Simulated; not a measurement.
Reaction (ligand exchange at the Si–S bond): `C=CS[Si](Cl)(Cl)Cl` + `OB(O)O` → `OB(O)O[Si](Cl)(Cl)Cl` + `C=CS`

Gas-phase electronic energies from the program, PBE0-D4/def2-TZVP geometries. CCSD(T)/CBS is the MP2 limit (def2-TZVPP, def2-QZVPP) plus CCSD(T) − MP2 in def2-TZVPP, frozen cores. This one scheme is used for every species. Functionals use def2-TZVPP. B3LYP here is the variant with VWN-RPA as its local correlation; programs differ in this. Each species was taken in one conformer, which may not be the lowest.

```json
{"level": "B3LYP-D4", "ΔE (kcal/mol)": "-12.6", "difference from CCSD(T)/CBS": "-0.4"}
{"level": "r2SCAN", "ΔE (kcal/mol)": "-12.6", "difference from CCSD(T)/CBS": "-0.4"}
{"level": "PBE0", "ΔE (kcal/mol)": "-11.2", "difference from CCSD(T)/CBS": "1.0"}
{"level": "MP2/def2-TZVPP", "ΔE (kcal/mol)": "-11.3", "difference from CCSD(T)/CBS": "0.9"}
{"level": "SCS-MP2/def2-TZVPP", "ΔE (kcal/mol)": "-13.2", "difference from CCSD(T)/CBS": "-1.0"}
{"level": "HF/def2-QZVPP", "ΔE (kcal/mol)": "-20.4", "difference from CCSD(T)/CBS": "-8.2"}
{"level": "SCS-MP2/def2-QZVPP", "ΔE (kcal/mol)": "-12.8", "difference from CCSD(T)/CBS": "-0.6"}
{"level": "HF/CBS(def2)", "ΔE (kcal/mol)": "-20.5", "difference from CCSD(T)/CBS": "-8.3"}
{"level": "MP2/CBS(def2)", "ΔE (kcal/mol)": "-10.2", "difference from CCSD(T)/CBS": "2.0"}
{"level": "CCSD/CBS(def2)", "ΔE (kcal/mol)": "-13.6", "difference from CCSD(T)/CBS": "-1.4"}
{"level": "CCSD(T)/CBS", "ΔE (kcal/mol)": "-12.2", "difference from CCSD(T)/CBS": "0"}
```

Largest T1 diagnostic among the species: 0.012.

From PBE to PBE0 (25 % exact exchange), in def2-TZVPP and without D4, ΔE moves by −1.4 kcal/mol. In def2-TZVPP, CCSD(T) changes the Hartree–Fock value by +6.6 kcal/mol (the triples alone add +1.4 kcal/mol) and MP2 changes it by +8.5 kcal/mol. The D4 term adds +2.1 kcal/mol with B3LYP and +1.1 kcal/mol with PBE0; it sums over pairs of atoms, weighted by their polarisabilities, and B3LYP, whose exchange is more repulsive, gets the larger term.

CCSD(T)/CBS has its own doubt, a few kJ/mol and more with outer-core shells, so smaller differences from it don't rank the levels.

Wall times of runs on species here (7 to 10 atoms): PBE0-D4/def2-TZVPP single point (4 runs), 0.75 to 6 s each on 2 to 4 threads, plus one NVIDIA H100 GPU for 2 of the runs; MP2/def2-QZVPP single point (2 runs), 4.3 to 8 s each on one NVIDIA H100 GPU, with 2 threads; PBE0-D4/def2-TZVP vibrational analysis, 20 s on 4 threads; CCSD(T)/def2-QZVPP single point (2 runs), 11 s to 5.6 min each on 2 to 4 threads, plus one NVIDIA H100 GPU for one of the runs. They ran on AMD EPYC 7R13 or Intel Xeon Platinum 8488C. The hosts and some GPUs were shared, so the times are rough. The program was a development build.
